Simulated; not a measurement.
Results of a calculation; reference values are marked as such.
All-electron atom: Rg I in [Rn] 5f14 6d10 7s1 (a chosen configuration; the ground configuration is not known). Level of theory: Dirac Kohn-Sham, exchange-only LDA, spin-unpolarised, spherical densities, point nucleus (a radial shooting solver on a logarithmic mesh with Libxc functionals).

Normalised radial functions P(r) = r R(r) (large component), r in bohr:

```
   r/bohr * 6p1/2, o 5f5/2 (the largest magnitude, 1.27, reaches the edge; | marks zero, & curves that meet)
 0.001349                             o*
 0.001843                             o*
 0.002518                             o *
  0.00344                             o *
   0.0047                             o  *
 0.006421                             o   *
 0.008772                             o    *
  0.01198                             o    *
  0.01637                             o    *
  0.02237                             o    *
  0.03056                             |o*
  0.04174                           * |o
  0.05703                       *     |  o
  0.07791                      *      |     o
   0.1064                            *|          o
   0.1454                             |       *      o
   0.1986                             |        *     o
   0.2714                          *  |    o
   0.3737               *  o          |
   0.5106    o                   *    |
   0.6975  o                          |               *
   0.9529          o                  |                         *
    1.302                    o        |                 *
    1.779                          o  |      *
     2.43                            o| *
    3.319                             &
    4.535                             &
    6.195                             &
    8.464                             &
```

6p1/2: eigenvalue -87.463 eV, 4 radial nodes at r = 0.0363, 0.111, 0.255, 0.550 bohr, <r> = 1.02 bohr, 90 % of the charge inside 1.45 bohr. 5f5/2: eigenvalue -64.067 eV, 1 radial node at r = 0.303 bohr, <r> = 0.724 bohr, 90 % of the charge inside 1.10 bohr.

The run behind this took 0.25 s on one thread (processor not recorded).
